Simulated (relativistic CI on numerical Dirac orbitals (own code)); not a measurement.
## Inner-shell lines of Rh XX

Computed by Dirac-Coulomb-Breit CI, orbitals from a KLI potential per configuration, model QED, unscaled Slater integrals (own radial code, finite nucleus).

Configurations in the expansion (outside the closed core 2s2 2p6 3s2 3p6): 1s²3d⁸, 1s3d⁸4p. Levels of other configurations are missing.

The table holds the strongest lines. The upper levels have an inner-shell vacancy. Auger decay, open to those above the ionisation limit, is not computed, and radiative decays to configurations outside the model are missing too. Absolute energies can be off by a few tenths of a per cent, so close lines can change order. LS names give the leading component, which can be well under half, for lower levels too. Brackets number the levels in order of energy.

```
 E (eV)              Upper           Lower   A (s⁻¹)  gA (s⁻¹)
23340.4  1s3d⁸4p ⁵D°3 [14]  1s²3d⁸ ³F2 [2]  3.10e+13  2.17e+14
23340.6  1s3d⁸4p ³D°3 [11]  1s²3d⁸ ³F4 [1]  6.39e+13  4.47e+14
23340.8  1s3d⁸4p ³G°5 [12]  1s²3d⁸ ³F4 [1]  4.91e+13  5.40e+14
23340.8  1s3d⁸4p ³F°2 [16]  1s²3d⁸ ³F2 [2]  4.90e+13  2.45e+14
23341.1  1s3d⁸4p ⁵G°4 [19]  1s²3d⁸ ³F3 [3]  4.85e+13  4.37e+14
23341.2  1s3d⁸4p ³H°5 [46]  1s²3d⁸ ¹G4 [7]  5.98e+13  6.58e+14
23341.4  1s3d⁸4p ³G°4 [13]  1s²3d⁸ ³F4 [1]  2.27e+13  2.04e+14
23341.6  1s3d⁸4p ³D°2 [21]  1s²3d⁸ ³F3 [3]  4.47e+13  2.24e+14
23343.0  1s3d⁸4p ³F°3 [59]  1s²3d⁸ ¹G4 [7]  4.15e+13  2.90e+14
23348.7  1s3d⁸4p ³D°3 [76]  1s²3d⁸ ¹G4 [7]  2.77e+13  1.94e+14
23349.2  1s3d⁸4p ³G°5 [25]  1s²3d⁸ ³F4 [1]  1.23e+14  1.35e+15
23349.4  1s3d⁸4p ¹H°5 [79]  1s²3d⁸ ¹G4 [7]  1.03e+14  1.14e+15
23350.0  1s3d⁸4p ¹F°3 [47]  1s²3d⁸ ³F2 [2]  9.21e+13  6.45e+14
23350.0  1s3d⁸4p ³G°4 [48]  1s²3d⁸ ³F3 [3]  6.93e+13  6.24e+14
23350.1  1s3d⁸4p ³F°2 [49]  1s²3d⁸ ³F2 [2]  4.54e+13  2.27e+14
23350.1  1s3d⁸4p ³H°4 [50]  1s²3d⁸ ³F3 [3]  5.55e+13  5.00e+14
23350.3  1s3d⁸4p ³F°4 [32]  1s²3d⁸ ³F4 [1]  1.40e+14  1.26e+15
23350.5  1s3d⁸4p ³F°3 [51]  1s²3d⁸ ³F3 [3]  6.37e+13  4.46e+14
23350.6  1s3d⁸4p ³G°3 [87]  1s²3d⁸ ¹D2 [8]  3.60e+13  2.52e+14
23350.7  1s3d⁸4p ³D°3 [69]  1s²3d⁸ ³P2 [4]  1.24e+14  8.69e+14
23350.7  1s3d⁸4p ³D°1 [77]  1s²3d⁸ ³P0 [5]  8.47e+13  2.54e+14
23351.0  1s3d⁸4p ³P°2 [70]  1s²3d⁸ ³P2 [4]  6.07e+13  3.03e+14
23351.1  1s3d⁸4p ³F°2 [91]  1s²3d⁸ ¹D2 [8]  9.21e+13  4.61e+14
23351.2  1s3d⁸4p ³D°2 [82]  1s²3d⁸ ³P1 [6]  7.23e+13  3.62e+14
23351.3  1s3d⁸4p ³G°5 [89]  1s²3d⁸ ¹G4 [7]  2.52e+13  2.77e+14
23351.3  1s3d⁸4p ³P°2 [58]  1s²3d⁸ ³F2 [2]  4.63e+13  2.31e+14
23351.4  1s3d⁸4p ³D°3 [34]  1s²3d⁸ ³F4 [1]  6.71e+13  4.70e+14
23351.5  1s3d⁸4p ³F°3 [59]  1s²3d⁸ ³F3 [3]  2.80e+13  1.96e+14
23351.5  1s3d⁸4p ³D°1 [71]  1s²3d⁸ ³P2 [4]  7.74e+13  2.32e+14
23351.8  1s3d⁸4p ¹P°1 [99]  1s²3d⁸ ¹S0 [9]  1.36e+14  4.09e+14
23351.8  1s3d⁸4p ¹F°3 [92]  1s²3d⁸ ¹D2 [8]  9.56e+13  6.69e+14
23351.9  1s3d⁸4p ¹P°1 [61]  1s²3d⁸ ³F2 [2]  8.88e+13  2.66e+14
23352.3  1s3d⁸4p ³P°1 [94]  1s²3d⁸ ¹D2 [8]  9.08e+13  2.72e+14
23352.7  1s3d⁸4p ³S°1 [90]  1s²3d⁸ ³P1 [6]  7.22e+13  2.17e+14
23352.8  1s3d⁸4p ¹G°4 [95]  1s²3d⁸ ¹G4 [7]  1.42e+14  1.28e+15
```

Run time: the calculation behind this took 0.12 s of wall time on one thread (processor not recorded).
